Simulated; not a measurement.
`C#C[SiH2]O` + PH₃ → `C#C[SiH2]P` + H₂O at 600 K and 1 bar (ligand exchange at the Si–O bond).

Program: an electronic-structure code. Geometries: PBE0-D4/def2-TZVP. ΔE: electronic, gas phase. CBS: MP2 limit from def2 TZ/QZ plus the TZ coupled-cluster correction, frozen cores. This one scheme is used for every species. One conformer a species, not always the lowest.

| species | CCSD(T)/CBS energy (Eh) | H − E (kJ/mol) | S (J/(mol·K)) |
| --- | --- | --- | --- |
| `C#C[SiH2]O` | -442.75166 | 182.7 | 384.3 |
| PH₃ | -342.72256 | 86.3 | 240.2 |
| `C#C[SiH2]P` | -709.06864 | 198.8 | 416.8 |
| H₂O | -76.37941 | 76.8 | 212.8 |

H − E and S are ideal-gas, rigid-rotor, harmonic terms from PBE0-D4/def2-TZVP, for one conformer and one mirror image of each species. 1 Eh = 2625.50 kJ/mol, R = 8.31446 J/(mol·K).

Task: By hand: ΔE, ΔH, ΔS and ΔG.

Result: ΔE = (-709.06864) + (-76.37941) − (-442.75166) − (-342.72256) = 0.02617 Eh = 68.7 kJ/mol. Δ(H − E) = 198.8 + 76.8 − 182.7 − 86.3 = 6.6, so ΔH = 75.3 kJ/mol. ΔS = 416.8 + 212.8 − 384.3 − 240.2 = 5.1 J/(mol·K). ΔG = 75.3 − 600 × (5.1)/1000 = 72.2 kJ/mol.

Task: By hand: the equilibrium constant, and the temperature at which ΔG would vanish if ΔH and ΔS stayed fixed.

Result: log₁₀ K = −ΔG/(RT ln 10) = -6.3. ΔG = 0 at ΔH/ΔS = 14765 K, far beyond where these terms or the molecules hold.

The number of gas molecules stays the same, so ΔS is small and ΔH decides. A doubt of 5 kJ/mol in ΔE shifts log₁₀ K by 0.4 here. Other conformers and mirror images would add mixing entropy, several J/(mol·K) or more a flexible species. These are equilibria of isolated gas molecules and say nothing of rates. Largest T1 diagnostic: 0.014 (customary marks: 0.02 for closed shells, 0.045 for open ones).

Wall-clock times of runs on species here (3 to 9 atoms): PBE0-D4/def2-TZVP relaxation (4 runs), 0.8 to 33 s each; PBE0-D4/def2-TZVP vibrational analysis (4 runs), 0.8 s to 2.7 min each. They ran on 2 threads of Arm Neoverse V1 (where recorded). Some hosts were shared, and the program was a development build.
